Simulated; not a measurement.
Fractional charge and spin in the 6p shell of francium: the spin-up occupation runs from 2 to 3 and the spin-down occupation from 2 to 3; the fullest corner is Fr+, [Hg] 6p(up 3, down 3). Method: scalar-relativistic Kohn-Sham, SCAN, spin-polarised, spherical densities, finite nucleus; meta-GGA in the generalised Kohn-Sham scheme; Fermi nuclear charge, rms radius of each element as measured or else 0.836 A^(1/3) + 0.57 fm; computed with a radial shooting solver on a logarithmic mesh with Libxc functionals. Energy (eV) minus the two flat planes that join the four corners (they meet along the diagonal where the two added fractions sum to one electron); zero is where a piecewise linear energy would lie.

| down \ up | 2 | 2.25 | 2.5 | 2.75 | 3 |
|---|---|---|---|---|---|
| 2 | 0.000 | -0.891 | -1.184 | -0.887 | 0.000 |
| 2.25 | -0.891 | -1.112 | -0.751 | 0.195 | -0.830 |
| 2.5 | -1.184 | -0.751 | 0.260 | -0.705 | -1.103 |
| 2.75 | -0.887 | 0.195 | -0.705 | -1.042 | -0.825 |
| 3 | 0.000 | -0.830 | -1.103 | -0.825 | 0.000 |

Corners above the fullest one (they belong to Fr2+ and the next ion): (up 3, down 2) 22.203 eV, (up 2, down 3) 22.203 eV, (up 2, down 2) 54.593 eV. With half an added electron in each spin the energy lies 0.260 eV from the planes, and with half an added electron in spin up alone -1.184 eV. The planes are only a guide here: the flat-plane condition holds for ground states with one frontier orbital, while this shell is degenerate and averaged over m.

Cost: 15 timed runs behind this took 0.32 to 0.4 s of wall time each (median 0.37 s), on one thread (processor not recorded).
